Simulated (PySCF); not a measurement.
Al2F2H4O4, neutral, multiplicity 1. Atoms are numbered in the order given.

```xyz
12

Al    -0.0035    -1.4045     0.0000
Al     0.0035     1.4045     0.0000
F      0.0000     0.0000     1.1733
O      1.5349    -2.1109     0.0000
H      1.7076    -3.0551     0.0000
O     -1.4392    -2.2957     0.0000
H     -2.3448    -1.9784     0.0000
F      0.0000     0.0000    -1.1733
O      1.4392     2.2957     0.0000
H      2.3448     1.9784     0.0000
O     -1.5349     2.1109     0.0000
H     -1.7076     3.0551     0.0000
```
Charge 0, spin multiplicity 1.

Coordinates come from a B3LYP-D3(BJ)/def2-SVP optimisation. The isomer is the one that the SMILES or the coordinates give; other isomers of the formula were not compared. One conformer was computed; it need not be the lowest.

Method: CAM-B3LYP/def2-TZVP (PySCF).

ESP charges are fitted to the potential on shells at 1.4 to 2.0 van der Waals radii. Atomic charges (e):

```tsv
atom	meta-Löwdin	ESP fit
Al1	1.34	1.22
Al2	1.34	1.22
F3	-0.48	-0.36
O4	-0.79	-0.89
H5	0.36	0.46
O6	-0.79	-0.88
H7	0.36	0.45
F8	-0.48	-0.36
O9	-0.79	-0.88
H10	0.36	0.45
O11	-0.79	-0.89
H12	0.36	0.46
```
